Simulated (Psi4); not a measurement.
Here is a job for Psi4.
```
memory 2 GB

molecule {
0 2
  C    -0.53608428    1.59741379   -1.87181813
  Si   -0.11736644    0.93842841   -0.19522785
  O    -1.02666715   -0.32203766    0.28778781
  C    -2.41092301   -0.38594724    0.47464053
  C    -2.77010341   -1.68109296    1.18858523
  O     1.39656078    0.40061828   -0.35698788
  C     2.18225323   -0.31463439    0.55532344
  C     3.41189024   -0.86119726   -0.15467503
  H    -1.55459834    1.74297786   -2.18475740
  H     0.20253785    1.99901246   -2.53971618
  H    -0.21631307    1.97910820    0.84676853
  H    -2.74746741    0.47723964    1.06235511
  H    -2.90876859   -0.34147202   -0.50223419
  H    -2.43112153   -2.53190431    0.60340964
  H    -2.28593384   -1.71538195    2.16122715
  H    -3.84634796   -1.74637247    1.32358646
  H     1.59647846   -1.13416246    0.98600211
  H     2.48284490    0.35561608    1.37104260
  H     3.98671879   -0.04329834   -0.58115987
  H     3.10858626   -1.52598692   -0.95896810
  H     4.03516911   -1.40927045    0.54689807
}

set basis sto-3g
set reference uks
set scf_type pk
set puream true
set d_convergence 1e-8
set dft_radial_points 99
set dft_spherical_points 590

energy('b3lyp')
print_variables()
```

Q: Give the nuclear repulsion energy at the level Psi4 with B3LYP/STO-3G.

A: 476.5157 Eh

Q: What is the computed <S^2> (B3LYP/STO-3G)?

A: 0.754

Q: Give the dipole moment at the level B3LYP/STO-3G.

A: 0.88 D

Q: Predict the number of basis functions from B3LYP/STO-3G.

A: 57

Q: What is the computed total energy (B3LYP/STO-3G)?

A: -630.4478 Eh

These values belong to the state on which the SCF converged, which isn't shown to be the lowest.
